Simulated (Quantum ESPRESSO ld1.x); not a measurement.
Input file for ld1.x (Quantum ESPRESSO 7.5):

```
 &input
    atom='At',
    iswitch=1,
    rel=2,
    dft='PBE',
    config='[Hg] 6p3 7s0 5f0',
    rel_dist='average',
    verbosity='high',
    lsmall=.true.,
    prefix='ld1',
    max_out_wfc=37,
    file_charge='ld1.rho',
 /
```

Output (excerpt):

```
     Program LD1 v.7.5 starts

     --------------------------- All-electron run ----------------------------

     dirac relativistic calculation

     atomic number is 85.00
     dft =PBE   lsd =0 sic =0 latt =0  beta=0.20 tr2=1.0E-14
     Exchange-correlation= PBE
                           (   1   4   3   4   0   0   0)
     mesh =2131 r(mesh) =  99.22091 a.u. xmin = -8.00 dx = 0.00800
     1 Ry =  13.60569312 eV, c = 137.03599908

     n l j   nl                  e(Ry)          e(Ha)          e(eV)
     Spin orbit split results
     1 0 0.5 1S 1( 2.00)   -7039.534349457   -3519.767174729 -95777.7440875
     2 0 0.5 2S 1( 2.00)   -1276.087345799    -638.043672899 -17362.0528251
     2 1 0.5 2P 1( 2.00)   -1226.959596337    -613.479798169 -16693.6357421
     2 1 1.5 2P 1( 4.00)   -1035.805777219    -517.902888610 -14092.8555399
     3 0 0.5 3S 1( 2.00)    -312.357036277    -156.178518138  -4249.8339804
     3 1 0.5 3P 1( 2.00)    -290.165912005    -145.082956003  -3947.9083535
     3 1 1.5 3P 1( 4.00)    -247.071896173    -123.535948086  -3361.5843986
     4 0 0.5 4S 1( 2.00)     -74.636632079     -37.318316039  -1015.4831118
     4 1 0.5 4P 1( 2.00)     -64.909295224     -32.454647612   -883.1359517
     4 1 1.5 4P 1( 4.00)     -54.147554698     -27.073777349   -736.7150126
     3 2 1.5 3D 1( 4.00)    -211.066096699    -105.533048349  -2871.7005404
     3 2 2.5 3D 1( 6.00)    -202.008021272    -101.004010636  -2748.4591458
     5 0 0.5 5S 1( 2.00)     -15.063102501      -7.531551250   -204.9439501
     5 1 0.5 5P 1( 2.00)     -11.591798930      -5.795899465   -157.7144590
     5 1 1.5 5P 1( 4.00)      -9.399550243      -4.699775122   -127.8873961
     4 2 1.5 4D 1( 4.00)     -38.416919963     -19.208459981   -522.6888237
     4 2 2.5 4D 1( 6.00)     -36.410891047     -18.205445523   -495.3954099
     6 0 0.5 6S 1( 2.00)      -2.727773987      -1.363886993    -37.1132558
     5 2 1.5 5D 1( 4.00)      -4.468796301      -2.234398150    -60.8010711
     5 2 2.5 5D 1( 6.00)      -4.179376382      -2.089688191    -56.8633125
     4 3 2.5 4F 1( 6.00)     -15.914511487      -7.957255744   -216.5279595
     4 3 3.5 4F 1( 8.00)     -15.437201624      -7.718600812   -210.0338280
     6 1 0.5 6P 1( 1.00)      -1.898261341      -0.949130671    -25.8271613
     6 1 1.5 6P 1( 2.00)      -1.620600578      -0.810300289    -22.0493941
     7 0 0.5 7S 1( 0.00)      -0.820589689      -0.410294844    -11.1646915
     5 3 2.5 5F 1( 0.00)      -0.410006699      -0.205003349     -5.5784253
     5 3 3.5 5F 1( 0.00)      -0.406957405      -0.203478703     -5.5369376
     Averaged results
     1 0     1S 1( 2.00)   -7039.534349457   -3519.767174729 -95777.7440875
     2 0     2S 1( 2.00)   -1276.087345799    -638.043672899 -17362.0528251
     2 1     2P 1( 6.00)   -1099.523716925    -549.761858463 -14959.7822739
     3 0     3S 1( 2.00)    -312.357036277    -156.178518138  -4249.8339804
     3 1     3P 1( 6.00)    -261.436568117    -130.718284058  -3557.0257169
     4 0     4S 1( 2.00)     -74.636632079     -37.318316039  -1015.4831118
     4 1     4P 1( 6.00)     -57.734801540     -28.867400770   -785.5219923
     3 2     3D 1(10.00)    -205.631251443    -102.815625721  -2797.7557036
     5 0     5S 1( 2.00)     -15.063102501      -7.531551250   -204.9439501
     5 1     5P 1( 6.00)     -10.130299806      -5.065149903   -137.8297504
     4 2     4D 1(10.00)     -37.213302613     -18.606651307   -506.3127754
     6 0     6S 1( 2.00)      -2.727773987      -1.363886993    -37.1132558
     5 2     5D 1(10.00)      -4.295144349      -2.147572175    -58.4384159
     4 3     4F 1(14.00)     -15.641762994      -7.820881497   -212.8170272
     6 1     6P 1( 3.00)      -1.713154165      -0.856577083    -23.3086498
     7 0     7S 1( 0.00)      -0.820589689      -0.410294844    -11.1646915
     5 3     5F 1( 0.00)      -0.408264245      -0.204132123     -5.5547180

     final scf error:  2.0E-15 reached in  28 iterations

     Etot =  -45853.104759 Ry,  -22926.552379 Ha, -623863.272081 eV

     Ekin =   54161.539498 Ry,   27080.769749 Ha,  736905.285481 eV
     Encl = -116584.713622 Ry,  -58292.356811 Ha,-1586215.836368 eV
     Eh   =   17400.295313 Ry,    8700.147657 Ha,  236743.078283 eV
     Exc  =    -830.225948 Ry,    -415.112974 Ha,  -11295.799477 eV

     normalization and overlap integrals

     s(1S/1S) =  1.000000  <r> =   0.0153  <r2> =    0.0003  r(max) =   0.0093
     LC norm =  0.89371759 + SC norm =  0.10628241 =  1.00000000
     s(2S/2S) =  1.000000  <r> =   0.0636  <r2> =    0.0049  r(max) =   0.0542
     LC norm =  0.97533563 + SC norm =  0.02466437 =  1.00000000
     s(2P/2P) =  1.000000  <r> =   0.0520  <r2> =    0.0034  r(max) =   0.0400
     LC norm =  0.97524393 + SC norm =  0.02475607 =  1.00000000
     s(2P/2P) =  1.000000  <r> =   0.0613  <r2> =    0.0046  r(max) =   0.0477
     LC norm =  0.97846684 + SC norm =  0.02153316 =  1.00000000
     s(3S/3S) =  1.000000  <r> =   0.1652  <r2> =    0.0314  r(max) =   0.1534
     LC norm =  0.99164789 + SC norm =  0.00835211 =  1.00000000
     s(3P/3P) =  1.000000  <r> =   0.1559  <r2> =    0.0284  r(max) =   0.1428
     LC norm =  0.99170310 + SC norm =  0.00829690 =  1.00000000
     s(3P/3P) =  1.000000  <r> =   0.1728  <r2> =    0.0347  r(max) =   0.1584
     LC norm =  0.99264349 + SC norm =  0.00735651 =  1.00000000
     s(4S/4S) =  1.000000  <r> =   0.3630  <r2> =    0.1489  r(max) =   0.3442
     LC norm =  0.99707612 + SC norm =  0.00292388 =  1.00000000
     s(4P/4P) =  1.000000  <r> =   0.3632  <r2> =    0.1503  r(max) =   0.3414
     LC norm =  0.99717550 + SC norm =  0.00282450 =  1.00000000
     s(4P/4P) =  1.000000  <r> =   0.3983  <r2> =    0.1803  r(max) =   0.3728
     LC norm =  0.99753773 + SC norm =  0.00246227 =  1.00000000
     s(3D/3D) =  1.000000  <r> =   0.1498  <r2> =    0.0263  r(max) =   0.1236
     LC norm =  0.99275425 + SC norm =  0.00724575 =  1.00000000
     s(3D/3D) =  1.000000  <r> =   0.1549  <r2> =    0.0280  r(max) =   0.1276
     LC norm =  0.99300060 + SC norm =  0.00699940 =  1.00000000
     s(5S/5S) =  1.000000  <r> =   0.7892  <r2> =    0.6972  r(max) =   0.7359
     LC norm =  0.99916429 + SC norm =  0.00083571 =  1.00000000
     s(5P/5P) =  1.000000  <r> =   0.8347  <r2> =    0.7839  r(max) =   0.7659
     LC norm =  0.99925366 + SC norm =  0.00074634 =  1.00000000
     s(5P/5P) =  1.000000  <r> =   0.9201  <r2> =    0.9526  r(max) =   0.8431
     LC norm =  0.99937032 + SC norm =  0.00062968 =  1.00000000
     s(4D/4D) =  1.000000  <r> =   0.4000  <r2> =    0.1847  r(max) =   0.3640
     LC norm =  0.99774217 + SC norm =  0.00225783 =  1.00000000
     s(4D/4D) =  1.000000  <r> =   0.4110  <r2> =    0.1948  r(max) =   0.3728
     LC norm =  0.99783374 + SC norm =  0.00216626 =  1.00000000
     s(6S/6S) =  1.000000  <r> =   1.8872  <r2> =    3.9862  r(max) =   1.6910
     LC norm =  0.99983689 + SC norm =  0.00016311 =  1.00000000
     s(5D/5D) =  1.000000  <r> =   1.0982  <r2> =    1.3820  r(max) =   0.9506
     LC norm =  0.99955649 + SC norm =  0.00044351 =  1.00000000
     s(5D/5D) =  1.000000  <r> =   1.1341  <r2> =    1.4748  r(max) =   0.9737
     LC norm =  0.99958196 + SC norm =  0.00041804 =  1.00000000
     s(4F/4F) =  1.000000  <r> =   0.4149  <r2> =    0.2044  r(max) =   0.3254
     LC norm =  0.99818662 + SC norm =  0.00181338 =  1.00000000
     s(4F/4F) =  1.000000  <r> =   0.4208  <r2> =    0.2102  r(max) =   0.3307
     LC norm =  0.99822396 + SC norm =  0.00177604 =  1.00000000
     s(6P/6P) =  1.000000  <r> =   2.1813  <r2> =    5.3544  r(max) =   1.9220
     LC norm =  0.99987985 + SC norm =  0.00012015 =  1.00000000
     s(6P/6P) =  1.000000  <r> =   2.4291  <r2> =    6.6322  r(max) =   2.1326
     LC norm =  0.99990299 + SC norm =  0.00009701 =  1.00000000
     s(7S/7S) =  1.000000  <r> =   4.3513  <r2> =   21.0390  r(max) =   4.0769
     LC norm =  0.99996392 + SC norm =  0.00003608 =  1.00000000
     s(5F/5F) =  1.000000  <r> =   4.1679  <r2> =   21.2698  r(max) =   3.3918
     LC norm =  0.99996743 + SC norm =  0.00003257 =  1.00000000
     s(5F/5F) =  1.000000  <r> =   4.2278  <r2> =   21.8148  r(max) =   3.4741
     LC norm =  0.99996899 + SC norm =  0.00003101 =  1.00000000

     LC charge = 82.38968936 + SC charge =  0.61031064 = 83.00000000

     ------------------------ End of All-electron run ------------------------
```

Run on one thread of a shared host, so times are rough (Intel(R) Xeon(R) Processor @ 2.60GHz): 0.66 s of CPU time, 1.6 s wall, 28 iterations on 2131 mesh points.
